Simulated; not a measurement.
The gradient vanishes at this geometry of [GeH2F]− (point group Cs).

```xyz
4

Ge    -0.5226     0.0000    -0.0651
F     -0.2943     0.0000     2.0238
H     -0.2853     0.0000    -1.9015
H      1.1023     0.0000    -0.0572
```
Charge -1, spin multiplicity 1.

**Question.** A frequency calculation with PBE-D3(BJ)/def2-TZVPD, restricted follows. What does it show?

**Answer.** First-order saddle, 776i cm⁻¹. Vibrational wavenumbers (cm⁻¹): 776i, 260, 435, 903, 1099, 1746. The lowest imaginary mode moves mainly H3. Stepping along it and relaxing lowers the energy by 44.0 kcal/mol: the planar T shape folds, the long Ge1–H3 bond shortens, and the centre becomes pyramidal, angles summing to 281°, SMILES [F][GeH2-] (that point against this one: F–Ge 1.89 against 2.10 Å; Ge–H 1.65 against 1.62/1.85 Å; sorted bond angles differing by up to 71°), and the point group is then Cs (minimum). The finite-difference Hessian keeps the D3 coordination weights fixed.
